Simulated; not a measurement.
Species: N II. Configuration: [He] 2s1.75 2p2 3p0.25 (fractional occupations, a model configuration). Method: scalar-relativistic Kohn-Sham, BP86, spin-polarised, spherical densities, finite nucleus; open shells are filled with parallel spins first; Fermi nuclear charge, rms radius 2.5582 fm; computed with a radial shooting solver on a logarithmic mesh with Libxc functionals.

Unscreened Slater integrals over Kohn-Sham orbitals (eV). They are taken over the spin-up orbitals.

integral,value
"F0(3p,3p)",4.9285
"F2(3p,3p)",2.5627
"F0(3p,2p)",6.6167
"F2(3p,2p)",1.0828
"G0(3p,2p)",0.43592
"G2(3p,2p)",0.42680
"F0(3p,2s)",6.5998
"G1(3p,2s)",0.37644
"F0(3p,1s)",7.2133
"G1(3p,1s)",0.26200
"F0(2p,2p)",20.541
"F2(2p,2p)",9.4483
"F0(2p,2s)",20.353
"G1(2p,2s)",12.475
"F0(2p,1s)",29.036
"G1(2p,1s)",3.2479
"F0(2s,2s)",20.323
"F0(2s,1s)",28.684
"G0(2s,1s)",2.2055
"F0(1s,1s)",111.71

Derived for the open shells (J is the average intra-shell exchange parameter used in DFT+U). 2p: J = F2/5 = 1.890 eV; in LS coupling 1D lies 6 F2/25 = 2.268 eV above 3P. 3p: J = F2/5 = 0.5125 eV.

Run time: the calculation behind this took 0.14 s of wall time on one thread (processor not recorded).
